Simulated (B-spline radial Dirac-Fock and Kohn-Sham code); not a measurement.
## X-ray scattering factor of Bk⁴²⁺

System: berkelium as Bk⁴²⁺ in the configuration [Kr] 4d10 4f9.

Model: Dirac-Fock orbitals of the configuration average with a finite nucleus. Program: a radial atomic solver. f₀ is the Fourier transform of the spherical electron density, S the Waller-Hartree incoherent function, and s = sin θ/λ. The electron scattering factor follows from the Mott-Bethe formula f_e = 0.023934 Å⁻¹·(Z − f₀)/s².

```
s (Å⁻¹)      f₀       S  f_e (Å)
      0  55.000   0.000        –
   0.08  54.849   0.109  157.631
    0.1  54.765   0.170  101.086
   0.12  54.661   0.244   70.370
   0.14  54.540   0.331   51.849
   0.17  54.323   0.486   35.343
    0.2  54.067   0.669   25.689
   0.24  53.664   0.957   18.007
   0.29  53.065   1.381   12.503
   0.36  52.060   2.088    8.299
   0.43  50.875   2.911    5.970
   0.52  49.123   4.112    4.238
   0.63  46.695   5.743    3.034
   0.76  43.539   7.815    2.215
   0.91  39.702  10.273    1.656
    1.1  34.862  13.322    1.229
   1.33  29.488  16.752    0.913
    1.6  24.303  20.353    0.680
   1.94  19.659  24.339    0.492
   2.34  16.314  28.433    0.353
   2.82  13.910  32.580    0.250
   3.41  11.699  36.559    0.176
   4.11   9.347  40.001    0.124
```

f₀ starts at the number of electrons, 55, and has fallen to half at s ≈ 1.43 Å⁻¹. The sum of ⟨r²⟩ over the electrons is 3.205 bohr². For an ion f_e diverges as s goes to zero, because of the net charge.

Values without a named source are computed, but for edge energies of neutral atoms, which are taken from tables.
